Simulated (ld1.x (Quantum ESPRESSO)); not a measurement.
Building the TM semilocal potential for Pm (PW91, scalar-relativistic).

ld1.x (Quantum ESPRESSO) 7.5 input, shortened:

```
&input
   title='Pm', zed=61., rel=1, dft='PW91', iswitch=3,
   config='[Xe] 4f4 5d1 6s2 6p0'
 /
 &inputp
   pseudotype=1, tm=.true., lloc=2,
   nlcc=.true., rcore=1.20
 /
4
5S  1  0   2.00   0.00  1.60  1.60  0.0
5P  2  1   6.00   0.00  1.85  1.85  0.0
4F  4  3   4.00   0.00  1.50  1.50  0.0
5D  3  2   1.00   0.00  3.15  3.15  0.0
 &test
   configts(1)='4f4 5s2 5p6 5d1 6s2 6p0'
 /
```

Occupied shells without a wave of their own: 6s. They enter only through the test configuration that unscreens the potential, and ld1.x also counts them in the model core charge.

Estimate the cutoffs (Ry, on a coarse ladder) from which the occupation-weighted sum of valence levels, in a spherical-Bessel basis at the reference potential, stays within 10 and 1 mRy of its value at 400 Ry.

160 Ry and 230 Ry.

Which valence shell sets the plane-wave cutoff?

4f: its level needs 180 Ry to come within 1 mRy, against 90 Ry for 5s.

Tests: 4f5 5s2 5p6 5d0 6s2 6p0; 4f5 5s2 5p6 5d0 6s1 6p0; 4f5 5s2 5p6 5d0 6s0 6p0; 4f5 5s2 5p5 5d0 6s2 6p0; 4f5 5s2 5p6 5d0.5 6s1.5 6p0; 4f4 5s2 5p6 5d0 6s2 6p0; 4f5 5s2 5p6 5d0 6s1.5 6p0. Which has the largest error in its energy relative to the reference configuration, and how large is it?

4f5 5s2 5p6 5d0 6s0 6p0, with -993 meV (all-electron minus pseudo) on +14.43 eV.

ld1.x takes every shell without a wave as core, so the model core holds the 6s electrons as well and exchange and correlation see them twice. This cancels in the reference configuration, but the file is broken for other ones, and its errors say nothing about a proper core correction.

Cost: the calculation behind this needed 2.4 s of wall time on one thread (processor not recorded).
